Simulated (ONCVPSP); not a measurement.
# PBE ONCV dataset for berkelium, scalar-relativistic all-electron reference.

ONCVPSP 4.0.1 input, shortened (lines: element, Z, core and valence counts, functional; n l f; lmax; l rc ep ncon nbas qcut; lloc lpopt rc5 dvloc0; l nproj debl; icmod fcfact rcfact), PBE, scalar-relativistic:

```
  Bk 97.00   15    2        4      upf
    1    0    2.00
    2    0    2.00
    2    1    6.00
    3    0    2.00
    3    1    6.00
    3    2   10.00
    4    0    2.00
    4    1    6.00
    4    2   10.00
    4    3   14.00
    5    0    2.00
    5    1    6.00
    5    2   10.00
    6    0    2.00
    6    1    6.00
    5    3    9.00
    7    0    2.00
    3
    0    3.00    0.00    4    9    1.70
    1    2.70    0.32    4    8    2.70
    2    2.60    0.33    4    7    4.30
    3    1.00    0.00    3    6   11.30
    3    5    1.00    0.00
    0    2    1.40
    1    1    0.70
    2    2    1.60
    3    0    1.70
    3    2.25    1.65
```

All-electron outer shells of the reference configuration (PBE, scalar-relativistic, ld1.x):

```json
{"shell": "7s", "level (eV)": "-3.94", "outermost node (bohr)": "1.59", "outermost maximum (bohr)": "3.32"}
{"shell": "5f", "level (eV)": "-3.58", "outermost node (bohr)": "0.39", "outermost maximum (bohr)": "0.89"}
```

Question: Is a potential produced?

Answer: No. ONCVPSP 4.0.1 stopped with "optimize: ERROR ps0norm > uunorm, code will stop": the continuity conditions at rc already need more norm inside rc than the all-electron wave has, so norm conservation cannot be met. It happened in the p channel.

Time and hardware: the ONCVPSP run behind this lasted 1.5 s of wall time on one thread (processor not recorded).
